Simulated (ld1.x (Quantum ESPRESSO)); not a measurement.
## PBE RRKJ dataset for Np, fully relativistic all-electron reference.

- Element: neptunium
- Generator: ld1.x (Quantum ESPRESSO) 7.5
- Type: norm-conserving RRKJ (Kleinman–Bylander form)
- Functional: PBE
- Relativity: fully relativistic
- Frozen core: [Xe] 4f14 5d10
- Valence charge: 15
- Reference configuration: 5f4 6s2 6p6 6d1.5 7s1.5 7p0
- Partial waves: 6s (bound): rc 1.75 bohr; 6d (bound): rc 2.40 bohr; 5f (bound): rc 1.15 bohr; 6p (bound): rc 3.15 bohr
- Local potential: the p channel
- Core correction: a·sin(br)/r model core inside 1.05 bohr

Open shells are filled in proportion to 2j + 1 (rel_dist='average').

Occupied shells without a wave of their own: 7s. They enter only through the test configuration that unscreens the potential, and ld1.x also counts them in the model core charge.

All-electron outer shells of the reference configuration (PBE, scalar-relativistic, ld1.x):

```
shell  level (eV)  outermost node (bohr)  outermost maximum (bohr)
   5p     -216.94                   0.40                      0.69
   5d     -104.23                   0.42                      0.78
   6s      -49.50                   0.76                      1.32
   6p      -23.58                   0.87                      1.58
   7s       -4.14                   1.71                      3.42
   5f       -3.85                   0.43                      1.02
   6d       -2.03                   1.05                      2.38
   7p       -1.08                   2.18                      5.04
```

Does the generator finish with these settings?

No. ld1.x (Quantum ESPRESSO) 7.5 stopped with "compute_phi: phi has nodes before r_c": the RRKJ expansion in Bessel functions gave a pseudo-wave with a node inside its radius. Before that it printed "This function has    1 nodes for 0 < r <    1.764".

Time and hardware: the calculation behind this lasted 0.2 s of wall time on one thread (processor not recorded).
